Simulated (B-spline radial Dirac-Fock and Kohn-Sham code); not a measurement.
Cm⁷⁶⁺: eigenvalues, ΔSCF and the reference

System: curium as Cm⁷⁶⁺, 1s2 2s2 2p6 3s2 3p6 3d2.

The density-functional columns are spherical, spin-unpolarised Dirac-Kohn-Sham results without Breit or QED terms: −ε is minus the orbital energy of the initial state and ΔSCF the difference of two total energies. The reference in the last column comes from Dirac-Fock energy differences between relaxed states, corrected for Breit and QED terms. All numbers are from a radial finite-basis atomic code, in eV; a selection of levels is shown. The Kohn-Sham columns are given as differences from the reference. For the 1s level of heavy atoms much of the gap between ΔSCF and the reference is the Breit and QED part, -857.6 eV here; for other levels the error of the functional can be larger.

```
level  LDA −ε − DF  LDA ΔSCF − DF  Dirac-Fock
   1s        -28.1         +861.9    134823.1
   2s       -211.4           +4.2     30918.4
2p1/2       -129.8         +140.5     30097.1
2p3/2       -174.6          +40.7     25346.4
   3s       -107.9          -19.4     11990.9
3p1/2        -61.2          +34.2     11651.8
3p3/2        -73.4          +10.6     10403.2
   3d        -88.4           +8.3      9866.1
```

Values without a named source are computed, but for edge energies of neutral atoms, which are taken from tables.
